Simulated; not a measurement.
Values are calculated unless marked as measured or tabulated.
Ru, configuration [Kr] 4d7.5 5s0.5 (fractional occupations, a model configuration).

Code: a radial shooting solver on a logarithmic mesh with Libxc functionals. Model: Dirac Kohn-Sham, BLYP, spin-unpolarised, spherical densities, point nucleus; open shells fill j = l - 1/2 first.

Energy parts (eV):
| part | energy |
|---|---|
| total | -123325.147 |
| kinetic | 128342.739 |
| electron-nucleus | -298387.454 |
| Hartree | 50373.335 |
| exchange-correlation | -3653.768 |

Orbitals (lengths in bohr, moments of r in powers of bohr; <r^-3> diverges for s and p1/2; r(90%) holds 90 % of the orbital's charge):
| orbital | occ. | eigenvalue (eV) | <r^-3> | r(90%) | <r> | small-component weight |
|---|---|---|---|---|---|---|
| 1s1/2 | 2 | -21928.56 | - | 0.0599 | 0.03343 | 2.58e-02 |
| 2s1/2 | 2 | -3150.739 | - | 0.225 | 0.1453 | 5.34e-03 |
| 2p1/2 | 2 | -2911.514 | - | 0.202 | 0.1236 | 5.36e-03 |
| 2p3/2 | 4 | -2780.511 | 2803 | 0.209 | 0.1284 | 5.16e-03 |
| 3s1/2 | 2 | -553.2323 | - | 0.594 | 0.4026 | 1.46e-03 |
| 3p1/2 | 2 | -460.4420 | - | 0.598 | 0.3957 | 1.40e-03 |
| 3p3/2 | 4 | -438.2192 | 482.4 | 0.613 | 0.4064 | 1.35e-03 |
| 3d3/2 | 4 | -273.8805 | 72.06 | 0.609 | 0.3822 | 1.24e-03 |
| 3d5/2 | 6 | -269.5505 | 68.36 | 0.614 | 0.3857 | 1.22e-03 |
| 4s1/2 | 2 | -74.7564 | - | 1.48 | 1.019 | 3.48e-04 |
| 4p1/2 | 2 | -47.1779 | - | 1.65 | 1.109 | 2.95e-04 |
| 4p3/2 | 4 | -43.7900 | 73.49 | 1.70 | 1.141 | 2.81e-04 |
| 4d3/2 | 4 | -4.1920 | 5.303 | 2.92 | 1.750 | 1.39e-04 |
| 4d5/2 | 3.5 | -3.8852 | 4.926 | 2.99 | 1.785 | 1.35e-04 |
| 5s1/2 | 0.5 | -3.8303 | - | 5.33 | 3.488 | 3.00e-05 |

The highest occupied level is 5s1/2 at -3.830 eV. The density falls to 0.001 e/bohr^3 at r = 4.42 bohr.

Run time: the run behind this took 0.15 s of wall time on one thread (processor not recorded).
